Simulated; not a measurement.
Isomers of C$_{3}$H$_{12}$GaP (singlet), relaxed with PBE-D4/def2-SVP; total energies from the program at PBE0-D4/def2-TZVP.

```tsv
isomer	description	energy (Eh)
A	Ga(PH3)Me3 (C₃H₁₂GaP)	-2387.27123
B	Ga(PMe3)H3 (C3H12GaP)	-2387.28392
```

Question: Work out the relative energies (1 Eh = 2625.5 kJ/mol) and the Boltzmann populations at 500 K from electronic energies alone (R = 8.314 J/mol/K).

Answer: ΔE: A 33.3, B 0.0 kJ/mol. RT = 4.16 kJ/mol. Factors exp(−ΔE/RT): A 0.000334, B 1; sum 1.000. Populations: A 0.0 %, B 100.0 %. Zero-point energy, vibrational entropy and symmetry numbers are left out and can shift these; an error of 4 kJ/mol changes a ratio by a factor of 2.6. Over the other density-functional and correlated levels in def2 sets, the gap between B and A ranges from 10 to 34 kJ/mol.

Cost: of two timed runs behind this (PBE0-D4/def2-TZVP single point; inputs of 17 atoms), the shorter needed 5.5 s of wall time and the longer 6.5 s, on 4 threads of Arm Neoverse V1. The hosts were shared, and the program was a development build.
